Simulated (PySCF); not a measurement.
C5H5, charge +1, singlet, at a GFN2-xTB geometry (a state made from the parent by changing its charge). Base run: PySCF with MN15/6-31G.

PySCF was given this input:
```python
from pyscf import gto, scf, dft

mol = gto.Mole()
mol.atom = '''
    C     0.500745    0.818192   -0.329882
    C    -0.705862    1.170094   -0.088733
    C    -1.009651   -0.279132    0.338490
    C     0.262979   -1.107492    0.193110
    C     1.271335   -0.335880   -0.262403
    H    -1.359705    2.012629   -0.113411
    H    -1.348749   -0.270467    1.378817
    H    -1.802422   -0.671869   -0.305416
    H     0.292823   -2.155447    0.434830
    H     2.300774   -0.509533   -0.498311
'''
mol.basis = '6-31g'
mol.charge = 1
mol.spin = 0
mol.verbose = 4
mol.build()

mf = dft.RKS(mol)
mf.xc = 'mn15'
mf.kernel()
mf.analyze()
```

Each row names what was changed in the base input (with any setting that the change needs).

```json
[
 {"change": "base", "ΔE vs base (µEh)": "0.0", "grid points": "119632", "electrons on the grid": "34.00000"},
 {"change": "grids.atom_grid = (50, 194)", "ΔE vs base (µEh)": "16.7", "grid points": "65920", "electrons on the grid": "33.99998"},
 {"change": "grids.prune = dft.gen_grid.treutler_prune", "ΔE vs base (µEh)": "8.1", "grid points": "103256", "electrons on the grid": "34.00000"},
 {"change": "grids.prune = off", "ΔE vs base (µEh)": "-0.1", "grid points": "188752", "electrons on the grid": "34.00000"},
 {"change": "grids.prune = dft.gen_grid.sg1_prune", "ΔE vs base (µEh)": "-47.2", "grid points": "53152", "electrons on the grid": "33.99991"},
 {"change": "grids.atom_grid = (30, 110)", "ΔE vs base (µEh)": "-1342", "grid points": "24600", "electrons on the grid": "34.00006"},
 {"change": "grids.level = 5", "ΔE vs base (µEh)": "0.3", "grid points": "332592", "electrons on the grid": "34.00000"},
 {"change": "grids.radi_method = gauss_chebyshev", "ΔE vs base (µEh)": "-1.0", "grid points": "116032", "electrons on the grid": "34.00000"},
 {"change": "grids.level = 2", "ΔE vs base (µEh)": "0.2", "grid points": "82904", "electrons on the grid": "34.00000"},
 {"change": "grids.level = 4", "ΔE vs base (µEh)": "0.3", "grid points": "221584", "electrons on the grid": "34.00000"},
 {"change": "grids.radi_method = delley", "ΔE vs base (µEh)": "-0.2", "grid points": "127192", "electrons on the grid": "34.00000"}
]
```
